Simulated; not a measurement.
The nobelium ion No66+, configuration [Kr]. Method: scalar-relativistic Kohn-Sham, PBEsol, spin-polarised, spherical densities, finite nucleus; Fermi nuclear charge, rms radius 5.9 fm (estimated from 0.836 A^(1/3) + 0.57 fm); computed with a radial shooting solver on a logarithmic mesh with Libxc functionals.

Normalised radial functions P(r) = r R(r), r in bohr:

| r | 4s |
|---|---|
| 0.0007009 | 0.3730 |
| 0.0009966 | 0.4547 |
| 0.001429 | 0.5454 |
| 0.002031 | 0.6329 |
| 0.002888 | 0.7030 |
| 0.004107 | 0.7279 |
| 0.005886 | 0.6634 |
| 0.00837 | 0.4607 |
| 0.0119 | 0.0822 |
| 0.01692 | -0.4424 |
| 0.02426 | -0.9426 |
| 0.03449 | -1.0199 |
| 0.04904 | -0.3216 |
| 0.06973 | 0.9360 |
| 0.09995 | 1.4918 |
| 0.1421 | 0.0905 |
| 0.2021 | -2.0208 |
| 0.2873 | -2.1851 |
| 0.4118 | -0.7910 |
| 0.5856 | -0.0898 |
| 0.8327 | -0.0022 |

4s: eigenvalue -5555.8 eV, 3 radial nodes at r = 0.0126, 0.0540, 0.144 bohr, <r> = 0.248 bohr, 90 % of the charge inside 0.352 bohr.

The run behind this took 0.19 s (wall time) on one thread (processor not recorded).
